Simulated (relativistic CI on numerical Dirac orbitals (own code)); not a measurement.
Charge states of thorium

Computed by Dirac-Coulomb-Breit CI, separate exchange-only KLI orbitals for each configuration, model QED, valence Slater integrals scaled by 0.9 (own radial code, finite nucleus).

Each species is treated in one configuration, given outside its closed core. Radial values are for the open shell of highest l, unscaled and averaged over j; ζ includes the Breit term. Labels give the leading LS character, summed over repeated terms.

```csv
Ion,Configuration,Its lowest level,LS weight (%),Next level,E (cm⁻¹),ζ (cm⁻¹),⟨r⟩ (bohr),⟨r²⟩ (bohr²)
Th,6d2.7s2,3F_2,95,3F_3,1886.2,1020,3.267,12.73
Th⁺,6d.7s2,2D_3/2,100,2D_5/2,3258.2,1299,2.948,10.05
Th²⁺,5f.6d,3H°_4,65,3F°_2,2025.3,1058,1.699,3.607
Th³⁺,5f,2F°_5/2,100,2F°_7/2,3835.4,1091,1.609,3.145
Th⁴⁺,4f14.5d10.6s2.6p6,1S_0,100,,,,,
Th⁵⁺,4f14.5d10.6s2.6p5,2P°_3/2,100,2P°_1/2,71834,47870,1.772,3.502
Th⁶⁺,4f14.5d10.6s2.6p4,3P_2,74,1S_0,16387,50570,1.734,3.346
Th⁷⁺,4f14.5d10.6s2.6p3,J = 3/2 (mixed),42,4S°_3/2,68021,53300,1.698,3.206
Th⁸⁺,4f14.5d10.6s2.6p2,3P_0,75,3P_1,73413,56070,1.665,3.08
Th⁹⁺,4f14.5d10.6s2.6p,2P°_1/2,100,2P°_3/2,88350,58880,1.634,2.963
Th¹⁰⁺,4f14.5d10.6s2,1S_0,100,,,,,
Th¹¹⁺,4f14.5d10.6s,2S_1/2,100,,,,1.39,2.141
Th¹²⁺,4f14.5d10,1S_0,100,,,,,
Th¹³⁺,4f14.5d9,2D_5/2,100,2D_3/2,58359,23320,0.8867,0.885
Th¹⁴⁺,4f14.5d8,3F_4,90,J = 2 (mixed),13682,24100,0.8754,0.862
Th¹⁵⁺,4f14.5d7,4F_9/2,65,J = 3/2 (mixed),19180,24880,0.8647,0.8404
Th¹⁶⁺,4f14.5d6,J = 4 (mixed),42,J = 2 (mixed),11723,25680,0.8543,0.8199
Th¹⁷⁺,4f14.5d5,J = 5/2 (mixed),30,J = 5/2 (mixed),45488,26480,0.8443,0.8005
Th¹⁸⁺,4f14.5d4,3P_0,57,5D_1,52587,27290,0.8347,0.782
Th¹⁹⁺,4f14.5d3,4F_3/2,52,4F_5/2,55978,28110,0.8253,0.7644
Th²⁰⁺,4f14.5d2,3F_2,77,3P_0,34195,28930,0.8163,0.7476
Th²¹⁺,4f14.5d,2D_3/2,100,2D_5/2,74569,29760,0.8075,0.7315
Th²²⁺,4f14,1S_0,100,,,,,
Th²³⁺,4d10.4f14.5s2.5p5,2P°_3/2,100,2P°_1/2,453240,302000,0.717,0.5746
```

With one configuration, terms of near-neutral atoms and ions can be 10 to 25 % off, and close levels can change places.

At low charge ζ of a weakly bound d or f electron comes out too small.

Timing: 24 timed runs behind this needed 0.13 to 0.4 s of wall time each (median 0.18 s), on one thread (processor not recorded).
